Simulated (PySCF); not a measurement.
These 5 structures share the formula C6H13OP. Method: PBE0-D3(BJ)/def2-SVP geometry optimisation, gas phase (PySCF 2.14.0). Energies are electronic, without zero-point or thermal terms, for one conformer each. No frequencies were run at this level. Point groups hold within 0.08 Å.

Question: Rank from lowest to highest electronic energy at this level (kcal/mol).
A. `[CH3:1][C@@H:2]1[CH2:3][CH2:4][P@@H:5](=[O:6])[C@@H:7]1[CH3:8]` with C1–C2–C3–C4 -177°, C2–C3–C4–P5 33°, C3–C4–P5–O6 -133°, C4–P5–C7–C8 105°
B. `[CH2:1]=[CH:2][CH2:3][P@@:4]([CH3:5])(=[O:6])[CH2:7][CH3:8]` with C1–C2–C3–P4 118°, C2–C3–P4–C5 -69°, C3–P4–C7–C8 -74°
C. `[CH3:1][C@H:2]1[CH2:3][CH2:4][P@H:5](=[O:6])[CH2:7][CH2:8]1` with C1–C2–C3–C4 -175°, C2–C3–C4–P5 -58°, C3–C4–P5–O6 176°, C4–P5–C7–C8 -48°
D. `[CH3:1][P@@H:2](=[O:3])[CH:4]1[CH2:5][CH2:6][CH2:7][CH2:8]1` with C1–P2–C4–C5 81°, P2–C4–C5–C6 95°, C4–C5–C6–C7 0°, C5–C6–C7–C8 23°, C6–C7–C8–C4 -38°
E. `[CH3:1][O:2][CH2:3][CH2:4][PH:5][CH:6]1[CH2:7][CH2:8]1` with C1–O2–C3–C4 -177°, O2–C3–C4–P5 59°, C3–C4–P5–C6 -179°, C4–P5–C6–C7 -94°

Answer: C (0.0), A (5.5), D (5.8), B (16.6), E (53.9).

As drawn, the lowest has a P=O bond, which the highest lacks; the highest has a three-membered ring, which the lowest lacks. Neighbours under 2.5 kcal/mol apart (C[C@@H]1CC[P@@H](=O)[C@@H]1C and C[P@@H](=O)C1CCCC1) can change places with a better method, another conformer or zero-point energy.

```json
{"SMILES": "C[C@H]1CC[P@H](=O)CC1", "E (Eh)": "-652.26228", "E rel (kcal/mol)": "0.0", "dipole (D)": "4.53", "point group": "Cs", "A, B, C (MHz)": "3715, 1103, 912.3"}
{"SMILES": "C[C@@H]1CC[P@@H](=O)[C@@H]1C", "E (Eh)": "-652.25359", "E rel (kcal/mol)": "5.5", "dipole (D)": "4.30", "point group": "C1", "A, B, C (MHz)": "2621, 1357, 1114"}
{"SMILES": "C[P@@H](=O)C1CCCC1", "E (Eh)": "-652.25301", "E rel (kcal/mol)": "5.8", "dipole (D)": "3.98", "point group": "C1", "A, B, C (MHz)": "2953, 1265, 1045"}
{"SMILES": "C=CC[P@@](C)(=O)CC", "E (Eh)": "-652.23589", "E rel (kcal/mol)": "16.6", "dipole (D)": "3.84", "point group": "C1", "A, B, C (MHz)": "2660, 1065, 975.2"}
{"SMILES": "COCCPC1CC1", "E (Eh)": "-652.17634", "E rel (kcal/mol)": "53.9", "dipole (D)": "1.41", "point group": "C1", "A, B, C (MHz)": "5886, 653.7, 618.8"}
```

Q: How do the relative energies change in single points at PBE0/pcSseg-1 (no added dispersion term) on the same geometries?

A: 
| SMILES | PBE0-D3(BJ)/def2-SVP (kcal/mol) | PBE0/pcSseg-1 (kcal/mol) | shift |
| --- | --- | --- | --- |
| C[C@H]1CC[P@H](=O)CC1 | 0.0 | 0.0 | 0.0 |
| C[C@@H]1CC[P@@H](=O)[C@@H]1C | 5.5 | 5.5 | 0.0 |
| C[P@@H](=O)C1CCCC1 | 5.8 | 6.2 | +0.4 |
| C=CC[P@@](C)(=O)CC | 16.6 | 14.3 | -2.3 |
| COCCPC1CC1 | 53.9 | 55.0 | +1.1 |

Each column counts from its own lowest isomer. The order is unchanged; the largest shift is 2.3 kcal/mol.

Q: As an exercise, what shares would exp(−E/RT) give at 1000 K from these electronic energies alone (no entropy, no degeneracies)?

A: RT = 1.987 kcal/mol: C[C@H]1CC[P@H](=O)CC1 89.5 %, C[C@@H]1CC[P@@H](=O)[C@@H]1C 5.7 %, C[P@@H](=O)C1CCCC1 4.8 %, C=CC[P@@](C)(=O)CC under 0.1 %, COCCPC1CC1 under 0.1 %.

Wall time of the runs with 21 atoms in the input: PBE0/pcSseg-1 NMR shielding (5 runs), 35 to 65 s each; PBE0-D3(BJ)/def2-SVP geometry optimisation (5 runs), 97 s to 2.2 min each. They ran on one thread of various Arm Neoverse and Intel Xeon processors. Each time covers all that its run computed. The hosts were shared with other jobs, which can slow a run.
